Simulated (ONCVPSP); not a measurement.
## U ONCV: all-electron and pseudo phase curves

```
Element                 : uranium
Generator               : ONCVPSP 4.0.1
Type                    : optimised norm-conserving Vanderbilt (ONCV)
Functional              : PBE
Relativity              : fully relativistic
Frozen core             : [Xe] 4f14 5d10
Valence charge          : 14
Reference configuration : 5f3 6s2 6p6 6d1 7s2
Partial waves           : 6s+7s: rc 2.40 bohr, ncon 4, nbas 8, qcut 5 1/bohr, 3 projectors, debl 4 Ha; 6p: rc 1.80 bohr, ncon 4, nbas 8, qcut 4.4 1/bohr, 2 projectors, debl 1.9 Ha; 6d: rc 4.00 bohr, ncon 3, nbas 8, qcut 4.4 1/bohr, 2 projectors, debl 2.4 Ha; 5f: rc 2.00 bohr, ncon 4, nbas 9, qcut 8.3 1/bohr, 2 projectors, debl 3.5 Ha
Local potential         : polynomial inside 1.45 bohr (lpopt 5, dvloc0 0 Ha)
Core correction         : Teter function, fcfact 5.25, rcfact 1.15
```

Open shells are filled in proportion to 2j + 1.

The phase is arctan(r·R′/R) of the radial function R(r), unwrapped; energies in Ha, scanned from -3 to 5 Ha. A pole is an energy at which the radial function vanishes at the test radius. The pseudo phase is shifted by a multiple of π to meet the all-electron one at the reference energy, and phase errors are pseudo minus all-electron; the curves can meet again beyond the range given. Levels narrower than the energy grid can be missing from the lists of poles.

**Question.** For each channel, where are the poles, and over which energies does the pseudopotential scatter like the atom?

**Answer.**

```
channel  radius (bohr)  reference energy (Ha)  poles, all-electron           poles, pseudo  unbroken range about the reference energy with phases within 0.05 rad  phase error 1 Ha above the reference energy (rad)
      s           2.43                  -0.16          -1.56, 3.14             -1.56, 3.14                                                        the whole range                                             -0.000
   p3/2           1.82                  -0.77                 1.69              1.68, 2.98                                                              below 2.8                                             -0.000
   p1/2           1.82                  -1.10                 0.62              0.62, 4.81                                                              below 3.5                                             -0.000
   d5/2           4.07                  -0.08     0.07, 1.50, 3.79  0.07, 1.49, 3.57, 4.51                                                              below 0.5                                             -0.007
   d3/2           4.07                  -0.10     0.04, 1.44, 3.70  0.04, 1.43, 3.61, 4.91                                                              below 4.1                                             -0.003
   f7/2           2.03                  -0.11                 0.32                    0.32                                                        the whole range                                             +0.001
   f5/2           2.03                  -0.14                 0.26                    0.26                                                        the whole range                                             +0.001
```

Note: no bound ghost flagged; GHOST(+) flagged for s at 48.8 eV, p3/2 at 82.0 eV, d5/2 at 113.4 eV, p1/2 at 136.6 eV.

Phases in the d3/2 channel:

```csv
E (Ha),all-electron,pseudo
-2.98,1.457,1.457
-2.76,1.452,1.452
-2.54,1.447,1.447
-2.32,1.440,1.440
-2.10,1.432,1.432
-1.88,1.423,1.423
-1.66,1.411,1.411
-1.44,1.396,1.396
-1.22,1.377,1.377
-1.00,1.349,1.349
-0.78,1.307,1.307
-0.56,1.226,1.226
-0.34,0.974,0.974
-0.12,-1.016,-1.016
0.10,-1.663,-1.664
0.32,-1.978,-1.981
0.54,-3.237,-3.265
0.76,-4.342,-4.348
0.98,-4.557,-4.559
1.20,-4.649,-4.650
1.42,-4.708,-4.709
1.64,-4.761,-4.762
1.86,-4.825,-4.826
2.08,-4.943,-4.944
2.30,-5.426,-5.426
2.52,-7.307,-7.311
2.74,-7.645,-7.648
2.96,-7.740,-7.743
3.18,-7.788,-7.792
3.40,-7.820,-7.826
3.62,-7.845,-7.855
3.84,-7.869,-7.886
4.06,-7.893,-7.935
4.28,-7.923,-8.101
4.50,-7.969,-10.735
4.72,-8.061,-10.945
4.94,-8.422,-11.003
```

The phases are scanned on a grid, which can step over a narrow ghost, so a range of agreement may be shorter than given.

Run time: the ONCVPSP run behind this needed 14 s (wall time) on one thread (processor not recorded).
